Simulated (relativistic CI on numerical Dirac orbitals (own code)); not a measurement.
Line list: Electric-dipole lines, Fl XLVI

Calculated at this level of theory: Dirac-Coulomb-Breit CI, orbitals from a KLI potential per configuration, model QED, unscaled Slater integrals (own radial code, finite nucleus).

Configuration list (outside the closed core [Kr] 4d10 4f14): 5s2 5p6 5d, 5s2 5p6 5f, 5s2 5p5 5d2, 5s2 5p6 5g, 5s2 5p5 5d 5f, 5s2 5p6 6s, 5s 5p6 5d2, 5s2 5p5 5d 5g, 5s2 5p6 6p, 5s 5p6 5d 5f, 5s2 5p6 6d, 5s2 5p5 5d 6s, 5s 5p6 5d 5g, 5s2 5p6 6f, 5s2 5p5 5d 6p, 5s2 5p6 7s, 5s2 5p6 6g, 5s2 5p6 7p, 5s 5p6 5f 6s, 5s2 5p5 5d 6d, 5p6 5d3, 5p5 5d4, 5p5 5d3 5f, 5p6 5d 5f2, 5p6 5f3, 5p5 5d2 5f2, 5p6 5f2 5g, 5p5 5d 5f3, 5p6 5f2 6s, 5s 5p6 5f2, 5s 5p5 5f3. Double excitations out of closed p, d and f shells are left out; levels of such configurations are missing from the list, as are those of other unlisted configurations, and high levels can miss mixing partners. These lack a partner that the ground configuration has and come out too high: 5s2 5p5 5d 5g, 5s2 5p5 5d 6s, 5s2 5p5 5d 6p, 5s2 5p5 5d 6d, 5s2 5p6 6p.

```csv
λ vac (nm),Lower,Upper,A (s⁻¹),log gf,S velocity/length
2.2615,5s2 5p6 5d 2D_5/2 [2],5s2 5p5 5d 6s 2D°_5/2 [142],5.26e+12,0.38,0.88
2.2744,5s2 5p6 5d 2D_3/2 [1],5s2 5p5 5d 6s 2D°_3/2 [129],6.62e+12,0.31,0.88
2.2756,5s2 5p6 5d 2D_3/2 [1],5s2 5p5 5d 6s 2F°_5/2 [128],5.59e+12,0.42,0.89
2.2890,5s2 5p6 5d 2D_5/2 [2],5s2 5p5 5d 6s 2F°_7/2 [138],5.04e+12,0.50,0.90
2.5541,5s2 5p6 5d 2D_3/2 [1],5s2 5p5 5d2 2D°_3/2 [69],1.66e+13,0.81,0.84
2.5656,5s2 5p6 5d 2D_5/2 [2],5s2 5p5 5d2 2P°_3/2 [119],1.08e+13,0.63,0.90
2.5711,5s2 5p6 5d 2D_5/2 [2],5s2 5p5 5d2 2F°_7/2 [118],1.10e+13,0.94,0.84
2.5713,5s2 5p6 5d 2D_3/2 [1],5s2 5p5 5d2 2P°_1/2 [68],8.46e+12,0.22,0.91
2.5813,5s2 5p6 5d 2D_5/2 [2],5s2 5p5 5d2 2D°_5/2 [117],1.12e+13,0.83,0.83
2.6575,5s2 5p6 5d 2D_3/2 [1],5s2 5p5 5d2 4G°_5/2 [65],3.02e+12,0.28,0.84
2.8886,5s2 5p5 5d2 2G°_7/2 [6],5s2 5p5 5d 6p 2D_5/2 [150],6.22e+12,0.67,0.92
2.9097,5s2 5p5 5d2 2H°_11/2 [13],5s2 5p5 5d 6p 2G_9/2 [161],6.95e+12,0.95,0.97
2.9209,5s2 5p5 5d2 4D°_3/2 [3],5s 5p6 5d2 4F_3/2 [143],3.40e+12,0.24,0.87
2.9305,5s2 5p5 5d2 2G°_7/2 [6],5s 5p6 5d2 4F_5/2 [144],3.60e+12,0.44,1.01
2.9314,5s2 5p5 5d2 4F°_7/2 [10],5s 5p6 5d2 4F_5/2 [155],4.36e+12,0.53,0.97
2.9323,5s2 5p5 5d2 2P°_3/2 [7],5s 5p6 5d2 4P_1/2 [151],1.02e+13,0.42,0.92
2.9359,5s2 5p5 5d2 4G°_9/2 [9],5s 5p6 5d2 4F_7/2 [154],4.65e+12,0.68,1.02
2.9361,5s2 5p5 5d2 4G°_11/2 [23],5s 5p6 5d2 4F_9/2 [203],5.19e+12,0.83,1.04
4.4524,5s2 5p6 5d 2D_3/2 [1],5s2 5p6 5f 2F°_5/2 [29],4.48e+12,0.90,0.88
4.4526,5s2 5p5 5d2 4F°_5/2 [5],5s2 5p5 5d 5f 2G_7/2 [49],1.75e+12,0.62,0.90
4.4794,5s2 5p5 5d2 4D°_3/2 [3],5s2 5p5 5d 5f 4F_5/2 [45],2.10e+12,0.58,0.88
4.4934,5s2 5p5 5d2 2G°_7/2 [6],5s2 5p5 5d 5f 2H_9/2 [48],2.95e+12,0.95,0.94
4.5276,5s2 5p5 5d2 4D°_1/2 [4],5s2 5p5 5d 5f 4F_3/2 [44],2.39e+12,0.47,0.85
4.5316,5s2 5p5 5d2 2G°_9/2 [19],5s2 5p5 5d 5f 2H_11/2 [94],2.75e+12,1.01,0.87
4.5417,5s2 5p5 5d2 2H°_11/2 [13],5s2 5p5 5d 5f 4H_13/2 [82],2.93e+12,1.10,0.91
4.5517,5s2 5p5 5d2 2P°_3/2 [7],5s2 5p5 5d 5f 2D_5/2 [52],1.84e+12,0.53,0.95
4.5539,5s2 5p5 5d2 4G°_9/2 [9],5s2 5p5 5d 5f 2H_11/2 [74],1.88e+12,0.85,0.93
4.5678,5s2 5p5 5d2 4F°_7/2 [10],5s2 5p5 5d 5f 4G_9/2 [73],1.08e+12,0.53,0.90
4.5686,5s2 5p5 5d2 2G°_7/2 [14],5s2 5p5 5d 5f 2H_9/2 [80],1.83e+12,0.76,0.92
4.6258,5s2 5p5 5d2 2G°_7/2 [6],5s2 5p5 5d 5f 2F_7/2 [43],8.90e+11,0.36,0.95
4.9951,5s2 5p6 5f 2F°_5/2 [29],5s2 5p5 5d 5f 2G_7/2 [116],4.89e+12,1.17,0.85
5.0065,5s2 5p5 5d2 4F°_9/2 [26],5s2 5p5 5d 5f 2H_11/2 [109],2.64e+12,1.08,0.87
5.0093,5s2 5p6 5d 2D_5/2 [2],5s2 5p5 5d2 2D°_5/2 [33],3.50e+12,0.90,0.74
5.0187,5s2 5p6 5d 2D_5/2 [2],5s2 5p6 5f 2F°_7/2 [32],2.88e+12,0.94,0.87
5.0242,5s2 5p6 5d 2D_3/2 [1],5s2 5p5 5d2 2P°_1/2 [22],2.82e+12,0.33,0.83
5.0249,5s2 5p5 5d2 4G°_11/2 [23],5s2 5p5 5d 5f 4H_13/2 [100],2.77e+12,1.17,0.91
5.0720,5s2 5p6 5d 2D_5/2 [2],5s2 5p5 5d2 2P°_3/2 [31],2.52e+12,0.59,0.85
5.1280,5s2 5p6 5d 2D_3/2 [1],5s2 5p5 5d2 2D°_3/2 [21],2.48e+12,0.59,0.73
5.1497,5s2 5p5 5d2 2F°_7/2 [28],5s2 5p5 5d 5f 2G_9/2 [111],1.67e+12,0.82,0.88
5.1792,5s2 5p6 5f 2F°_7/2 [32],5s2 5p5 5d 5f 2G_9/2 [122],4.73e+12,1.28,0.84
5.2050,5s2 5p5 5d2 2D°_5/2 [33],5s2 5p5 5d 5f 2F_7/2 [121],2.21e+12,0.86,0.89
5.2368,5s2 5p5 5d2 4G°_9/2 [9],5s2 5p5 5d 5f 2H_11/2 [50],9.64e+11,0.68,0.95
5.2390,5s2 5p5 5d2 4F°_7/2 [10],5s2 5p5 5d 5f 4F_9/2 [51],8.53e+11,0.55,0.96
5.2401,5s2 5p6 5d 2D_3/2 [1],5s2 5p5 5d2 2F°_5/2 [20],1.01e+12,0.40,0.62
5.2982,5s2 5p5 5d2 2H°_11/2 [13],5s2 5p5 5d 5f 4I_13/2 [54],6.10e+11,0.56,0.89
```

Terms are leading LS components. Brackets give the number of a level in order of energy, since labels repeat. The list gives strong lines, with weight on those to low levels, among the lowest 400 of 7639 levels, so that lines to higher ones, which can be the strongest, are missing. Levels whose partners in the same complex of configurations lie outside the list can be far off, and so can their lines. Rates are taken at the computed energies, electric ones in the length gauge. A velocity-to-length ratio far from 1 marks an uncertain rate.

At this charge energies of transitions that change n are usually good to better than 1 %, and those within a shell (Δn = 0) to a few per cent.

LS names give the leading component of a level, which can be under half, so a name can repeat, a term be missing and a line seem to break the LS rules.

The calculation behind this needed 15 s of wall time on one thread of Arm Neoverse V1. The host was shared with other jobs.
